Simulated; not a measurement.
No3+, configuration [Rn] 5f12 7s1 (not the ground configuration). Method: scalar-relativistic Kohn-Sham, BLYP, spin-unpolarised, spherical densities, finite nucleus; Fermi nuclear charge, rms radius 5.9 fm (estimated from 0.836 A^(1/3) + 0.57 fm); computed with a radial shooting solver on a logarithmic mesh with Libxc functionals.

Unscreened Slater integrals over Kohn-Sham orbitals (hartree).

| integral | value |
|---|---|
| F0(7s,7s) | 0.32418 |
| F0(7s,5f) | 0.40795 |
| G3(7s,5f) | 0.023675 |
| F0(7s,6p) | 0.38852 |
| G1(7s,6p) | 0.046965 |
| F0(7s,6s) | 0.40011 |
| G0(7s,6s) | 0.018704 |
| F0(5f,5f) | 0.92885 |
| F2(5f,5f) | 0.46379 |
| F4(5f,5f) | 0.30427 |
| F6(5f,5f) | 0.22402 |
| F0(5f,6p) | 0.70197 |
| F2(5f,6p) | 0.29861 |
| G2(5f,6p) | 0.17841 |
| G4(5f,6p) | 0.13447 |
| F0(5f,6s) | 0.82071 |
| G3(5f,6s) | 0.24327 |
| F0(6p,6p) | 0.61023 |
| F2(6p,6p) | 0.33462 |
| F0(6p,6s) | 0.66989 |
| G1(6p,6s) | 0.40680 |
| F0(6s,6s) | 0.76159 |

Derived for the open shells (J is the average intra-shell exchange parameter used in DFT+U). 5f: F4/F2 = 0.656, F6/F2 = 0.483, J = (286 F2 + 195 F4 + 250 F6)/6435 = 0.03854 hartree.

The run behind this took 0.14 s on one thread (processor not recorded).
